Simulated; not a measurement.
Consider the formal exchange of groups at the In–O bond: `[OH][InH2]` + `CCO` → `OC[CH2][InH2]` + H₂O.

Calculated with an electronic-structure code (gas phase, PBE0-D4/def2-TZVP geometries, no zero-point term in ΔE). CCSD(T)/CBS adds triple-zeta CCSD(T) − MP2 to the extrapolated MP2 energy (def2 sets, frozen cores). This one scheme is used for every species. DFT in def2-TZVPP. Elements past krypton have def2 core potentials. For In outer-core shells are correlated without core-valence functions, which leaves a few kJ/mol of doubt a bond. One conformer a species, not always the lowest. Close contacts that the SMILES don't draw, and that count in the energies: In···O 2.48 Å in `OC[CH2][InH2]`.

`[OH][InH2]`:

Z-matrix (Å, degrees):
```
In
O 1 1.991
H 1 1.715 2 114.8
H 1 1.705 2 111.5 3 -180.0
H 2 0.959 1 113.4 3 0.0
```

`CCO`:

```xyz
9

C    -0.584   -0.464    0.527
C     0.049    0.435   -0.513
O     1.378    0.793   -0.193
H    -1.625   -0.679    0.272
H    -0.559    0.010    1.511
H    -0.057   -1.420    0.595
H    -0.498    1.378   -0.583
H     0.001   -0.040   -1.504
H     1.895   -0.013   -0.111
```

`OC[CH2][InH2]`:

```xyz
11

O    -1.020   -0.850    0.551
C    -0.999    0.069   -0.583
C     0.295    0.847   -0.588
In    1.435   -0.525    0.691
H    -1.466   -0.425    1.289
H    -1.903    0.685   -0.539
H    -1.077   -0.575   -1.461
H     0.198    1.829   -0.121
H     0.696    0.976   -1.593
H     2.144   -1.945    0.009
H     1.696   -0.087    2.346
```

H₂O:

Cartesian coordinates in Å:
```
O 0.268 0.098 -0.265
H -0.151 0.670 0.382
H -0.117 -0.768 -0.117
```

(1) Is it downhill or uphill in electronic energy at CCSD(T)/CBS, and by how much? (Best estimate.)

(2) What do these levels give: LDA (SPW92), PBE, r2SCAN, CCSD(T)/def2-SVP, HF/def2-TZVPP, MP2/def2-TZVPP? (An estimate is asked.)

Largest T1 diagnostic among the species: 0.017.

Results:

(1) The program gave: Uphill: ΔE = +0.39 eV.

(2) The calculation gave: LDA (SPW92) 0.38, PBE 0.55, r2SCAN 0.52, CCSD(T)/def2-SVP 0.43, HF/def2-TZVPP 0.66, MP2/def2-TZVPP 0.37 eV.

From r2SCAN to r2SCAN0 (25 % exact exchange), in def2-TZVPP and without D4, ΔE moves by −0.05 eV. Leaving LDA and LC-ωPBE aside and taking each functional with its dispersion term where it has one, the values, not all of them listed here, spread over 0.16 eV, from PBE-QIDH to BLYP-D4. LDA lies −0.17 eV from PBE without D4. In def2-TZVPP, CCSD(T) changes the Hartree–Fock value by −0.25 eV (the triples alone add −0.03 eV) and MP2 changes it by −0.29 eV.

Wall times of runs on species here (3 to 11 atoms): BLYP-D4/def2-TZVPP single point (4 runs), 0.2 to 2.4 s each; CCSD(T)/def2-SVP single point (4 runs), 0.15 to 6 s each; PBE0-D4/def2-TZVPP single point (4 runs), 0.2 to 2.7 s each; PBE0-D4/def2-TZVP relaxation (4 runs), 0.8 to 39 s each; CCSD(T)/def2-TZVPP single point (4 runs), 0.3 s to 2.8 min each; PBE0-D4/def2-TZVP vibrational analysis (4 runs), 0.8 s to 2.3 min each. They ran on 2 to 4 threads of AMD EPYC 7R13 or Arm Neoverse V2 (where recorded). Some hosts were shared, so the times are rough. The program was a development build.
